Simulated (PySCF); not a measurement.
# A barrier at the coupled-cluster level

Start structure (CH$_{4}$O$_{2}$Si, closed shell), relaxed at PBE0-D4/def2-TZVP:

```
8
angstrom
Si -0.5182 -0.6987 -1.1510
H 0.6424 0.1945 -0.8945
H -0.4930 -1.1250 -2.5730
H -1.7766 0.0366 -0.8729
H -0.4250 -1.8906 -0.2720
O -0.1210 0.5718 2.1244
C 0.8534 1.1628 1.9229
O 1.8269 1.7536 1.7227
```

The step: SiH₄ + CO₂ → CH₄O₂Si ([O][CH][O][SiH3]); bonds formed: Si1–O6, H2–C7; bonds broken: Si1–H2. PySCF 2.14 with density fitting (its default auxiliary sets; JK sets also for MP2 and CCSD(T)); basis: def2-TZVPP and def2-QZVPP; cores frozen in the correlated methods. Extrapolation: Hartree–Fock as exp(−7.88 √X), correlation as X^−2.97. Energies below are by CCSD(T) at an estimated basis limit (MP2 extrapolated from triple and quadruple zeta, plus CCSD(T) − MP2 in triple zeta).

(1) What are the electronic barrier and the energy of the step, from the start structure to the end structure? (An estimate is asked for; the value comes from the calculation.)

T1 diagnostic: at most 0.020.

## Answers

(1) The calculation gives: Barrier 1.882 eV; step energy -0.501 eV (downhill); reverse barrier, their difference, 2.382 eV. Barrier and step energy count from the start structure, the reverse barrier from the end structure.

The saddle point: One imaginary mode of 656i cm⁻¹.
| pair | start (Å) | saddle (Å) | end (Å) |
| --- | --- | --- | --- |
| Si1–O6 | 3.54 | 2.06 | 1.67 |
| H2–C7 | 2.99 | 1.39 | 1.11 |
| Si1–H2 | 1.49 | 1.66 | 2.81 |

Zero-point energy (harmonic, PBE0-D4): ZPE is 1.188 eV at the start and 1.216 eV at the saddle, so the barrier goes from 1.882 to 1.909 eV.

Labels in which every atom is bracketed show which atoms are joined, not bond orders.

For scale, one of the runs: CCSD(T)/def2-TZVPP, 191 basis functions, launched by `OMP_NUM_THREADS=4 python run.py`. Hardware: 4 CPU threads of an Arm Neoverse V2, shared host. Wall time 5.6 min; peak host memory 2.2 GiB.
